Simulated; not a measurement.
`CO[SiH](F)O[SiH2]F` + NH₃ → `CO[SiH](N)F` + `O[SiH2]F`  (ligand exchange at the Si–O bond)

Computed with an electronic-structure code on PBE0-D4/def2-TZVP structures; ΔE is electronic, products minus reactants. CCSD(T)/CBS is the MP2 limit (def2-TZVPP, def2-QZVPP) plus CCSD(T) − MP2 in def2-TZVPP, frozen cores. This one scheme is used for every species. DFT in def2-TZVPP. Each species was taken in one conformer, which may not be the lowest.

```tsv
level	ΔE (kJ/mol)
r2SCAN-D4	62.2
PBE	51.8
r2SCAN	60.6
SCS-MP2/def2-TZVPP	65.0
```

Question: What does CCSD(T)/CBS give? (An estimate is asked.)

Answer: the program gave: +64.7 kJ/mol. The listed levels differ from it by -2.5, -12.9, -4.1, 0.3 kJ/mol.

Largest T1 diagnostic among the species: 0.012.

In def2-TZVPP, CCSD(T) changes the Hartree–Fock value by −5.7 kJ/mol (the triples alone add −0.7 kJ/mol) and MP2 changes it by −7.4 kJ/mol. From PBE to PBE0 (25 % exact exchange), in def2-TZVPP and without D4, ΔE moves by +3.2 kJ/mol. The D4 term adds +6.7 kJ/mol with B3LYP and +4.3 kJ/mol with PBE0; it sums over pairs of atoms, weighted by their polarisabilities, and B3LYP, whose exchange is more repulsive, gets the larger term.

B3LYP here is the variant with VWN-RPA as its local correlation; programs differ in this.

CCSD(T)/CBS has its own doubt, a few kJ/mol and more with outer-core shells, so smaller differences from it don't rank the levels.

Wall-clock times of runs on species here (4 to 13 atoms): PBE0-D4/def2-TZVPP single point (4 runs), 0.46 to 3 s each on 2 to 4 threads, plus one NVIDIA H100 GPU for one of the runs; PBE0-D4/def2-TZVP vibrational analysis (3 runs), 7.5 to 87 s each on 2 to 4 threads. The processor was AMD EPYC 7R13 (where recorded). Some hosts and some GPUs were shared with other jobs. The program was a development build.
